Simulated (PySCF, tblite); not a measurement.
Isomers of C2H15NOSi4. Computed values, GFN2-xTB/tblite, gas phase, harmonic and unscaled. Errors from tens to a few hundred cm⁻¹ against measured bands are possible. Modes of hydrogen on silicon can be 10 to 20 % off. One conformer each.

Electronic energies: PBE0/pcSseg-1 single points on the GFN2-xTB geometries (PySCF, gas phase).

```
                          SMILES  electronic energy, lowest = 0 (kJ/mol)
 CC[SiH2]O[Si@@H](N)[SiH2][SiH3]                                     0.0
 C[SiH2][SiH2][Si@](C)(O)[SiH2]N                                    60.7
C[SiH2][Si@H](O[SiH3])N(C)[SiH3]                                     8.6
```

Question: How do GFN2-xTB zero-point energies change the relative energies?

Answer: 
```
                          SMILES  ZPE (kJ/mol)  of it from modes above 1550 cm⁻¹  electronic (kJ/mol)  with ZPE, lowest = 0 (kJ/mol)  lowest mode (cm⁻¹)  rings
 CC[SiH2]O[Si@@H](N)[SiH2][SiH3]         419.8                             235.9                  0.0                            0.0                 14i      0
C[SiH2][Si@H](O[SiH3])N(C)[SiH3]         412.8                             226.7                  8.6                            1.6                 13i      0
 C[SiH2][SiH2][Si@](C)(O)[SiH2]N         424.1                             248.8                 60.7                           64.9                  8i      0
```

The zero-point energies span 11.3 kJ/mol, from `C[SiH2][Si@H](O[SiH3])N(C)[SiH3]` to `C[SiH2][SiH2][Si@](C)(O)[SiH2]N`. Slightly imaginary modes are left out of the zero-point energy: `CC[SiH2]O[Si@@H](N)[SiH2][SiH3]` 13.7i cm⁻¹, `C[SiH2][Si@H](O[SiH3])N(C)[SiH3]` 13.2i cm⁻¹ and `C[SiH2][SiH2][Si@](C)(O)[SiH2]N` 7.7i cm⁻¹. The order is unchanged.

Question: And how do the electronic energies of GFN2-xTB itself compare?

Answer: `CC[SiH2]O[Si@@H](N)[SiH2][SiH3]` 128.8; `C[SiH2][Si@H](O[SiH3])N(C)[SiH3]` 0.0; `C[SiH2][SiH2][Si@](C)(O)[SiH2]N` 342.7 kJ/mol, lowest = 0. Against the energies above, taken from the same isomer `CC[SiH2]O[Si@@H](N)[SiH2][SiH3]`, the largest difference is 153.2 kJ/mol.

Wall times with 23 atoms in the input: PBE0/pcSseg-1 NMR shielding in PySCF (3 runs), 70 s to 3.4 min each. They ran on one thread of various Arm Neoverse and Intel Xeon processors. Each time covers all that its run computed. The hosts were shared with other jobs.
